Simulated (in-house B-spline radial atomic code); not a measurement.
Po⁵⁺. Computed with a B-spline radial atomic code. Model: all-electron spherical atom, spin shells full or empty, radial basis limit, no spin-orbit coupling, Breit or QED, empty-state partial waves extrapolated as (l+1/2)^-4, RPA, G0W0 and static COHSEX of the highest shell as one setting changes (uncorrelated shells keep exact exchange).

Empty levels are discrete states of a finite basis, so the steps are uneven.

Without the two-electron picture change, core correlation of heavy ions comes too large.

Given: element Po; charge 5; filled core Xe; hamiltonian one-electron scalar X2C; mean-field start PBE0; highest l of empty states 9; nuclear rms radius 5.5628 fm; lowest nl shells left uncorrelated 10; highest mean-field shell 6s up; box radius 10.43 bohr.

Shell: 4f 7 7, 5d 5 5, 6s 1 0 (electrons up and down).

```tsv
highest empty level kept (hartree)	RPA correlation energy (hartree)	G0W0 level (eV)	G0W0 minus most complete (meV)	COHSEX level (eV)	linearised minus solved G0W0 (meV)
12	-0.84242	-71.364	165.5	-72.79	3.6
24	-0.95803	-71.461	68	-73.045	3.7
42	-1.0335	-71.505	24.1	-73.166	3.8
72	-1.0655	-71.52	9.7	-73.206	3.8
120	-1.0758	-71.525	4.6	-73.218	3.8
216	-1.0797	-71.528	1.5	-73.227	3.8
360	-1.0807	-71.529	0.7	-73.232	3.8
720	?	?	?	?	?
1440	-1.0816	-71.529	0.1	-73.234	3.8
3000	-1.0816	-71.529	0	-73.235	3.8
7200	?	?	?	?	?
24000	-1.0817	-71.529	0	-73.235	3.8
```

Question: What follows for highest empty level kept = 720?

Answer: RPA correlation energy -1.0814 hartree; G0W0 level -71.529 eV; G0W0 minus most complete 0.2 meV; COHSEX level -73.234 eV; linearised minus solved G0W0 3.8 meV.

Question: What follows for highest empty level kept = 7200?

Answer: RPA correlation energy -1.0817 hartree; G0W0 level -71.529 eV; G0W0 minus most complete 0 meV; COHSEX level -73.235 eV; linearised minus solved G0W0 3.8 meV.

Cost: 12 timed runs behind this took 1.7 to 2.2 s of wall time each (median 1.8 s), on one thread of Intel Xeon Platinum 8375C (Ice Lake). The hosts were shared with other jobs, which can slow a run.
